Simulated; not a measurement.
Initial-state core-level shifts of the bohrium ion Bh3+ when its valence configuration changes from [Rn] 5f14 6d4. Calculated with a radial shooting solver on a logarithmic mesh with Libxc functionals: scalar-relativistic Kohn-Sham, SCAN, spin-polarised, spherical densities, finite nucleus; open shells are filled with parallel spins first (spin-orbit coupling, left out, can overturn this in heavy ions); meta-GGA in the generalised Kohn-Sham scheme; Fermi nuclear charge, rms radius 5.97 fm (estimated from 0.836 A^(1/3) + 0.57 fm). Shifts are changes of the shell-averaged eigenvalues in eV (positive: less bound); the change of the density at the nucleus, which sets a Mossbauer isomer shift, is in e/bohr^3, on a base of 2.565e+07.

| valence | 3s | 5s | 6s | 6p | density at nucleus |
|---|---|---|---|---|---|
| 5f14 6d3 7p1 | -4.338 | -4.274 | -4.092 | -3.846 | +50 |
| 5f13 6d5 | -8.464 | -7.791 | -4.496 | -3.207 | +398 |
| 5f13.5 6d4 7p0.5 | -6.484 | -6.124 | -4.344 | -3.519 | +237 |
| 5f12 6d6 | -17.491 | -16.003 | -9.144 | -6.438 | +876 |
| 5f14 6d2 7p2 | -8.668 | -8.525 | -8.269 | -7.759 | +88 |
| 5f12 6d4 7p2 | -26.445 | -24.766 | -17.389 | -14.052 | +1000 |
| 5f13.5 6d4 7s0.5 | -5.553 | -5.181 | -3.374 | -2.537 | +916 |
| 5f12.5 6d4 7s0.5 7p1 | -18.771 | -17.561 | -12.057 | -9.552 | +1477 |

Timing: 9 timed runs behind this took 0.3 to 0.32 s of wall time each (median 0.31 s), on one thread (processor not recorded).
